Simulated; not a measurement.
Species: Bh4+. Configuration: [Rn] 5f14 6d3.

All-electron calculation, Dirac Kohn-Sham, LDA (Slater exchange, Perdew-Wang correlation), spin-unpolarised, spherical densities, point nucleus; open shells fill j = l - 1/2 first. Program: a radial shooting solver on a logarithmic mesh with Libxc functionals.

Energy parts (Ry):
part                        energy
total                  -83723.2138
kinetic                115645.3723
electron-nucleus      -228110.4581
Hartree                 29982.8197
exchange-correlation    -1240.9477

Orbitals (lengths in bohr, moments of r in powers of bohr):
orbital  occ.  eigenvalue (Ry)      <r^2>  small-component weight
1s1/2       2        -12500.97  0.0001636                1.85e-01
2s1/2       2        -2486.977   0.002348                4.51e-02
2p1/2       2        -2406.806   0.001553                4.52e-02
2p3/2       4        -1788.580   0.002706                3.52e-02
3s1/2       2        -659.0533    0.01543                1.57e-02
3p1/2       2        -623.2275    0.01363                1.57e-02
3p3/2       4        -475.2532    0.01963                1.27e-02
3d3/2       4        -423.2125    0.01444                1.26e-02
3d5/2       6        -396.6021    0.01598                1.20e-02
4s1/2       2        -184.9426    0.06974                6.04e-03
4p1/2       2        -168.2590    0.06834                5.93e-03
4p3/2       4        -126.8722    0.09310                4.78e-03
4d3/2       4        -101.9488    0.08916                4.56e-03
4d5/2       6        -94.98260    0.09637                4.31e-03
4f5/2       6        -62.15051    0.08414                3.96e-03
4f7/2       8        -60.14185    0.08735                3.86e-03
5s1/2       2        -47.67664     0.2751                2.22e-03
5p1/2       2        -40.53957     0.2894                2.10e-03
5p3/2       4        -29.09485     0.3937                1.64e-03
5d3/2       4        -19.01428     0.4568                1.41e-03
5d5/2       6        -17.36558     0.4964                1.31e-03
5f5/2       6         -5.81211     0.7901                8.60e-04
5f7/2       8         -5.51000     0.8332                8.22e-04
6s1/2       2        -10.20506      1.228                5.96e-04
6p1/2       2         -7.86011      1.452                5.04e-04
6p3/2       4         -5.76419      2.118                3.46e-04
6d3/2       3         -3.19792      3.575                1.99e-04
6d5/2       0         -3.02395      3.930                1.80e-04

The highest occupied level is 6d3/2 at -43.510 eV. Summed over all electrons, <r^2> = 46.57 bohr^2, which gives a Langevin (diamagnetic) susceptibility term of -36.9 x 10^-6 cm^3/mol. For comparison, the ionisation energy in NIST's Atomic Spectra Database is 49.0 eV (semi-empirical). In exact Kohn-Sham theory the highest level is minus the ionisation energy, but local and semilocal functionals leave it too shallow, through self-interaction and a potential that decays too fast; potentials with the right tail come closer. The density falls to 0.001 e/bohr^3 at r = 3.37 bohr.

Beside tabulated values, note that spin-unpolarised runs miss the spin-polarisation part of the exchange energy of open shells.

Timing: the run behind this took 0.25 s (wall time) on one thread (processor not recorded).
